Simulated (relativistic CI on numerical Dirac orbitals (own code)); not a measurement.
## Level scheme of No19+

Method of calculation: Dirac-Coulomb-Breit CI, orbitals from a KLI potential per configuration, QED by a radiative potential, unscaled Slater integrals (own radial code, finite nucleus).

Configuration list (outside the closed core [Xe] 4f14): 5d10 5f3 6s2, 5d10 5f4 6s, 5d10 5f2 6s2 6p, 5d10 5f3 6s 6p, 5d10 5f2 6s 6p2, 5d10 5f3 6s 6d, 5d10 5f2 6s2 5g, 5d9 5f4 6s2, 5d10 5f 6s2 6p 6d, 5d10 5f2 6s2 6d, 5d10 5f3 6s 6f, 5d10 5f4 6d, 5d10 5f 6s2 5g 6p, 5d10 5f2 6s2 7s, 5d10 5f2 6s2 6f, 5d10 5f3 6s 7s, 5d10 5f2 6s2 7p, 5d10 5f 6s2 6p 6g, 5d10 5f 6s2 6d 6f, 5d10 5f2 6s2 8s, 5d10 5f2 6s2 7f, 5d10 5f2 6s2 9s, 5d10 5f 6s2 6p2, 5d10 6s2 6p3, 5d10 5f 6s 6p3, 5d10 5f 6s 6p2 6d, 5d10 6s2 5g 6p2, 5d10 5f 6s2 6d2, 5d10 6s2 6p 6d2, 5d10 5f 6s 6p 6d2, 5d10 5f 6s 6d3, 5d10 6s2 5g 6d2. Double excitations out of closed p, d and f shells are left out; levels of such configurations are missing from the list, as are those of other unlisted configurations, and high levels can miss mixing partners.

The lowest level is 5d10 5f3 6s2 4I°_9/2, with 72 % of that term; Hund's rules for 5d10 5f3 6s2 give 4I° with J = 9/2, in agreement.

```tsv
No.	Configuration	Term	J	E (eV)	%	Next component (%)	Landé g
1	5d10 5f3 6s2	4I°	9/2	0.0000	72	24 2H°	0.784
2	5d10 5f3 6s2	4F°	3/2	2.5220	42	35 2D°	0.768
3	5d10 5f3 6s2	4I°	11/2	2.9067	91	8 2H°	0.974
4	5d10 5f3 6s2	4G°	5/2	4.2006	48	21 2F°	0.791
5	5d10 5f3 6s2	2G°	9/2	4.5527	34	25 2H°	1.009
6	5d10 5f3 6s2	4I°	13/2	4.8635	72	24 2K°	1.062
7	5d10 5f3 6s2	4S°	3/2	5.2222	45	27 4F°	1.387
8	5d10 5f3 6s2	4F°	5/2	5.3745	59	25 4G°	0.933
9	5d10 5f3 6s2	2G°	7/2	5.5647	50	33 4F°	1.020
10	5d10 5f3 6s2	4I°	15/2	6.3323	47	39 2K°	1.110
11	5d10 5f3 6s2	4G°	7/2	6.5828	65	26 4F°	1.063
12	5d10 5f3 6s2	2H°	11/2	7.4068	45	27 2I°	1.081
13	5d10 5f3 6s2	2K°	13/2	7.5724	65	28 4I°	0.990
14	5d10 5f3 6s2	4D°	3/2	7.6334	38	31 2D°	1.052
15	5d10 5f3 6s2	2P°	1/2	7.6663	52	48 4D°	0.346
16	5d10 5f3 6s2	2D°	5/2	7.7316	38	38 4D°	1.152
17	5d10 5f3 6s2	4F°	9/2	7.7320	47	24 2H°	1.156
18	5d10 5f3 6s2	4G°	9/2	8.7423	59	30 2H°	1.083
19	5d10 5f3 6s2	2G°	7/2	8.8663	46	39 4F°	1.040
20	5d10 5f3 6s2	2L°	15/2	8.9948	54	40 4I°	1.051
21	5d10 5f3 6s2	2D°	3/2	9.2645	35	27 4S°	1.223
22	5d10 5f3 6s2	2H°	11/2	9.2810	70	22 2I°	1.048
23	5d10 5f3 6s2	2D°	5/2	10.0549	71	15 4F°	1.179
24	5f2(3H) 6p	4I°	9/2	10.3365	41	22 2H°	0.890
25	5d10 5f3 6s2	4D°	1/2	10.6929	51	46 2P°	0.313
26	5d10 5f3 6s2	4G°	11/2	10.6957	54	27 2I°	1.140
27	5d10 5f3 6s2	2H°	9/2	10.9373	43	15 5d10 5f2 6s2 6p 4I°	0.970
28	5d10 5f3 6s2	4D°	7/2	11.0734	82	10 2F°	1.365
29	5d10 5f3 6s2	2I°	13/2	11.2436	88	10 2K°	1.062
30	5d10 5f3 6s2	2D°	3/2	11.4866	37	34 4D°	1.022
```

Energies count from the lowest computed level; ° marks odd parity. Percentages are summed over parent terms; the parents shown are those of the largest component, closed shells are left out there.

The mean weight of the leading LS term, summed over parents, in these 30 levels is 55 %, and that of the leading jj configuration (from the same eigenvectors) 79 %, so jj coupling describes them better and the LS labels are nominal.

At this charge transitions that keep the count of f electrons are usually good to a few per cent. Terms inside the open d or f shell come out 10 to 20 % too wide with unscaled integrals. Levels that differ in their count of f electrons can be misplaced by several ten thousand cm⁻¹, since the correlation energy of f electrons is missing or only estimated; rates across such gaps can be off by orders of magnitude.

LS names give the leading component of a level, which can be under half, so a name can repeat, a term be missing and a line seem to break the LS rules.

Run time: the calculation behind this took 11 s (wall time) on one thread of Intel Xeon Platinum 8488C (Sapphire Rapids). The host was shared with other jobs, which can slow a run.
